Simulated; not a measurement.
This geometry of CH₄BFSi (8 atoms, charge 0, multiplicity 1) is a first-order saddle point.

Computed with RKS PBE0/def2-SVP.

```xyz
8
Properties=species:S:1:pos:R:3
B -0.049 1.697 -0.288
Si 0.566 -0.224 -0.245
C -0.352 -1.514 0.459
F -1.553 -1.351 1.032
H 0.224 2.455 0.610
H -0.694 2.122 -1.215
H 1.873 -0.626 -0.830
H -0.015 -2.559 0.477
```

Question: Which two structures does it join? (They come from a converged band through this point; their orientation in space is the band's.)

Answer: No bond is made or broken. The dihedral H6–B1–Si2–C3 goes from -180 to 0°. The two ends are copies of one structure, up to a mirror image or an exchange of like atoms.

Image 0:

```xyz
8
Properties=species:S:1:pos:R:3
B -0.070 1.654 -0.315
Si 0.537 -0.196 -0.409
C -0.271 -1.430 0.552
F -1.291 -1.190 1.360
H -0.997 1.900 0.417
H 0.444 2.541 -0.951
H 1.642 -0.784 -1.213
H 0.006 -2.495 0.559
```

Image 6:

```xyz
8
Properties=species:S:1:pos:R:3
B -0.071 1.654 -0.314
Si 0.539 -0.196 -0.411
C -0.270 -1.430 0.550
F -1.290 -1.186 1.358
H 0.443 2.543 -0.947
H -1.000 1.896 0.416
H 1.645 -0.786 -1.211
H 0.004 -2.495 0.559
```

Question: How far does it lie above each of them?

Answer: 0.45 eV above the first and 0.45 eV above the second. This is the barrier of this one path; another mechanism may lie lower.

Time of the run: 120 s on 1 thread of Arm Neoverse V1 (shared host), peak memory 0.25 GiB.
